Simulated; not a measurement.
`[SiH3]OCCCl` + `[CH3][AlH2]` → `[CH3][AlH][CH2]CCl` + silanol  (formal exchange of groups at a C–O bond)

Computed with an electronic-structure code on PBE0-D4/def2-TZVP structures; ΔE is electronic, products minus reactants. CCSD(T)/CBS adds triple-zeta CCSD(T) − MP2 to the extrapolated MP2 energy (def2 sets, frozen cores). This one scheme is used for every species. Functionals use def2-TZVPP. Each species was taken in one conformer, which may not be the lowest.

```tsv
species	PBE0 energy (Eh)
`[SiH3]OCCCl`	-904.99709
`[CH3][AlH2]`	-283.37597
`[CH3][AlH][CH2]CCl`	-821.41447
`O[SiH3]`	-366.98944
```

(1) Work out ΔE.

Largest T1 diagnostic among the species: 0.011.

## Answers

(1) ΔE = (-821.41447) + (-366.98944) − (-904.99709) − (-283.37597) = -0.03085 Eh = -81.0 kJ/mol. CCSD(T)/CBS gives -81.7 kJ/mol.

In def2-TZVPP, CCSD(T) changes the Hartree–Fock value by −18.6 kJ/mol (the triples alone add −2.0 kJ/mol) and MP2 changes it by −26.3 kJ/mol.

Wall-clock times of runs on species here: CCSD(T)/def2-TZVPP single point (4 runs), 5.5 s to 4 min each. They ran on 2 to 4 threads of Arm Neoverse V1 or Arm Neoverse V2 (where recorded). Some shared hosts; development build.
